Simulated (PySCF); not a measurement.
The PySCF input:
```python
from pyscf import gto, scf, dft, solvent

mol = gto.M(
    atom='''
Cl   -0.00000000   -0.00000000   -0.49281646
O     0.00000000    0.00000000    1.04723499
''',
    basis='6-31g',
    spin=1,
    verbose=4,
)

mf = dft.UKS(mol)
mf.xc = 'pbe'
mf = mf.PCM()
mf.with_solvent.method = 'IEF-PCM'
mf.with_solvent.eps = 19.264
mf.kernel()
mf.analyze()
```

**Question.** What nuclear repulsion energy does PySCF with PBE/6-31G, IEF-PCM(2-propanol) give?

**Answer.** 46.7310 Eh

**Question.** What is the computed dipole moment (PBE/6-31G, IEF-PCM(2-propanol))?

**Answer.** 1.91 D

**Question.** Estimate the number of basis functions that PBE/6-31G, IEF-PCM(2-propanol) returns for this input.

**Answer.** 22

The dipole moment belongs to the state on which the SCF converged, which isn't shown to be the lowest. The nuclear repulsion follows from the geometry alone, and the number of basis functions from the elements and the basis set.
